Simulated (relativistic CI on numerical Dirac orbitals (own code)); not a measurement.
Radial Dirac CI calculation of Ru¹⁷⁺.

Command:

```sh
python run_levels.py task.json out
```

Input:

```
atom Ru  Z=44  charge=17  electrons=27
nucleus A=102  rms_radius_fm=4.4809
hamiltonian dirac-coulomb  breit=on  qed=on  c_scale=1
orbitals kli  potential=per-configuration
slater_scale 1
correlation none
mixing on
grid step=0.0125 r_max=17.7
scf mixing=0.4 start=green max_iterations=150 tolerance=2e-08 node_fill=0.05
configurations
  [Ar] 3d9
  [Ne] 3s2 3p5 3d10
end
```

Output:

```
SCF 1: [Ar] 3d9
 iter      energy (Ha)   residual   last orbital (Ha)
    1     -4336.443394   4.76e+00    -51.07522
    2     -4391.320744   2.48e+00    -38.15913
    3     -4410.172033   2.23e-01    -26.62944
    4     -4410.461492   1.56e-01    -27.54910
    5     -4410.522753   6.97e-03    -26.87243
    6     -4410.522837   2.07e-03    -26.85089
    7     -4410.522799   3.00e-05    -26.84071
    8     -4410.522799   2.68e-06    -26.84074
    9     -4410.522799   1.71e-06    -26.84075
   10     -4410.522799   1.76e-08    -26.84074
SCF 2: [Ne] 3s2 3p5 3d10
 iter      energy (Ha)   residual   last orbital (Ha)
    1     -4327.515993   4.80e+00    -51.07522
    2     -4384.028961   2.49e+00    -38.04105
    3     -4403.226887   2.32e-01    -26.49266
    4     -4403.554623   1.57e-01    -27.42946
    5     -4403.616553   6.74e-03    -26.73699
    6     -4403.616647   2.49e-03    -26.71882
    7     -4403.616593   3.25e-05    -26.70684
    8     -4403.616592   2.67e-06    -26.70687
    9     -4403.616593   1.91e-06    -26.70688
   10     -4403.616593   2.04e-08    -26.70687
   11     -4403.616593   4.29e-10    -26.70687
orbital energies (Ha): 2s -133.5338  2p1/2 -124.7737  2p3/2 -119.9590  3s -37.1964  3p1/2 -33.8020  3p3/2 -32.9400  3d3/2 -27.0142  3d5/2 -26.8407
configuration averages (Ha): Dirac-Coulomb, Breit, QED
  3p6 3d9                      -4410.522799    2.799681    1.896411
  3p5 3d10                     -4403.616593    2.780725    1.895468
levels: no., configuration, term, J, E (cm-1), weight
   1 3p6 3d9                2D   5/2              0.0  1.00
   2 3p6 3d9                2D   3/2          35282.1  1.00
   3 3p5 3d10               2P*  3/2        1463033.3  1.00
   4 3p5 3d10               2P*  1/2        1650356.8  1.00
lowest total energy -4405.891010 Ha
end: converged
```

Against the reference input this run has: end of the grid at 17.7 bohr. The reference run ends at -4405.891010 Ha with Breit and QED terms. The change (end of the grid at 17.7 bohr) leaves the energy and the levels as they were.

Run time about 0.11 s of CPU on one thread of Neoverse-N1 (shared host).
